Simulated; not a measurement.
Task: Charge is removed step by step from the 6s1/2 level of Hg+, starting from [Xe] 4f14 5d10 6s1. Calculated with a radial shooting solver on a logarithmic mesh with Libxc functionals: Dirac Kohn-Sham, LDA (Slater exchange, Perdew-Wang correlation), spin-unpolarised, spherical densities, finite nucleus; Fermi nuclear charge, rms radius 5.4648 fm. At the starting occupation the eigenvalue is -15.100 eV. Estimate the energy to remove one whole electron from this level, the eigenvalue at the end, and how far E(n) bends from a straight line.

Result: Delta-SCF 19.387 eV; final eigenvalue -23.764 eV; the deviation from the straight line is -1.084 eV at 0.5 electron removed, the largest on the grid computed. Slater's transition state (half an electron removed) gives 19.364 eV. Integrating minus the eigenvalue over the occupation (Janak's theorem) gives 19.387 eV. The mean slope of the eigenvalue, de/dn, is 8.66 eV per electron. Ionisation energy of Hg+ in the NIST Atomic Spectra Database: 18.757 eV (measured).

Beside tabulated values, note that spin-unpolarised runs miss the spin-polarisation part of the exchange energy of open shells.

Cost: 5 timed runs behind this needed 0.18 s of wall time each, on one thread (processor not recorded).
